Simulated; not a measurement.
Input (RI-MP2/aug-cc-pVTZ): A basis named .json is the Basis Set Exchange file of that set.

Input:
```yaml
crystal:
  periodic: [false, false, false]
  atoms:
    - {symbol: Ga, position_ang: [-0.00000000, -0.00000000, -0.40510264]}
    - {symbol: F, position_ang: [0.00000000, 0.00000000, 1.39535353]}
basis:
  gaussian:
    orbitals: aug-cc-pVTZ
    fitting: {mean_field: def2-universal-jkfit, correlation: aug-cc-pVTZ-RIFIT.json}
total_charge: 1
magnetization: {spin_polarized: true, initial_magnetization: 1}
correlation: {method: mp2, electrons: outside_noble_gas}
```

Output:

```
WARN dft: RAYON_NUM_THREADS=1 ignored (pool sized by the plan → 1); use --threads N
Functional definition: HF
integrals: 0.03 GiB planned
343 factors; integrals over basis functions are off by at most 8.9e-1 eV
297 factors; integrals over basis functions are off by at most 1.3e2 eV
mean field: 0.21 GiB planned
mean field evaluation 1: about -55023.4628 eV, gradient 5.9e1 eV
mean field evaluation 2: about -55020.6108 eV, gradient 6.6e1 eV
mean field evaluation 4: about -55034.3704 eV, gradient 1.5e0 eV
mean field evaluation 8: about -55034.4105 eV, gradient 6.9e-6 eV
mean field evaluation 16: about -55032.8560 eV, gradient 3.0e0 eV
mean field evaluation 32: about -55027.0053 eV, gradient 1.7e0 eV
mean field -55034.41054094 eV, -2022.4772837164 hartree, gradient 6.9e-6 eV, S^2 0.764892; 4 other end points of the search recorded, 0 dependent functions left out
15 core orbitals not correlated, not the lowest: weight in the atoms' cores, before any rotation towards them, 0.936 or more for the frozen orbitals, at most 0.062 for the correlated occupied ones
reference -55034.41054094 eV, -2022.4772837164 hartree; 5, 4 occupied and 85, 86 virtual orbitals, 297 factors
second order -8.08260955 eV of doubles, -0.00000000 eV of singles
Total energy: -55042.49315050 eV, -2022.7743141388 hartree
```
